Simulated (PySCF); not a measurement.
C₂H₁₀Ga₂O₂, singlet, at a GFN2-xTB geometry (such geometries of metal compounds can be far from the true shape). Base run: HF/STO-3G (PySCF).

Here is a job for PySCF.
```python
from pyscf import gto, scf

mol = gto.Mole()
mol.atom = '''
    Ga    1.46277704   -0.25689119   -0.02286225
    Ga   -1.46772919    0.28640224   -0.20417473
    O     0.21763087    1.25248104    0.03527047
    C     0.45917358    2.63707123    0.27971933
    H     1.34972456    2.74675217    0.90595294
    H     0.61718755    3.16656778   -0.66400551
    H    -0.40255524    3.07195260    0.79505032
    H     2.11469829   -0.48051900    1.35995838
    H     2.22821843   -0.29267559   -1.36260812
    O    -0.23089643   -1.22988886   -0.15459538
    C    -0.49277585   -2.63188593   -0.12324978
    H    -1.47069655   -2.80969659    0.33426539
    H    -0.49192127   -3.04031612   -1.13771159
    H     0.28025229   -3.13418361    0.46610250
    H    -2.31657865    0.34140993    1.08565313
    H    -2.03024358    0.49666626   -1.62596650
'''
mol.basis = 'sto-3g'
mol.verbose = 3
mol.build()

mf = scf.RHF(mol)
mf.kernel()
```

Variants of this job, named by their change:

| change | ΔE vs base (mEh) | fitting functions | dipole (D) | outcome |
|---|---|---|---|---|
| base | 0.000 | - | 0.35 | converged |
| only_dfj = on; auxbasis = def2-universal-jfit | -34.712 | 422 | 0.36 | converged |
| auxbasis = cc-pvtz-jkfit | 11.211 | 1030 | 0.35 | converged |
| exchange = seminumerical (SGX) (with mf = sgx.sgx_fit(mf, auxbasis='def2-universal-jfit'); with mf.with_df.dfj = True) | -34.702 | 422 | 0.36 | converged |
| auxbasis = def2-tzvp-ri | -5405.3 | 772 | 0.36 | converged |
| auxbasis = cc-pvtz-ri | -5667.2 | 956 | 0.35 | converged |
| auxbasis = autoaux | 0.223 | 848 | 0.35 | converged |
| auxbasis = def2-universal-jfit | - | - | - | not converged |
| auxbasis = cc-pvqz-jkfit | 11.142 | 1370 | 0.35 | converged |
| auxbasis = even-tempered beta=2.0 | -0.984 | 636 | 0.35 | converged |

A fitting set is made for a task (jfit for Coulomb, jkfit for Coulomb and exchange, ri for correlation) and for a family of orbital bases.
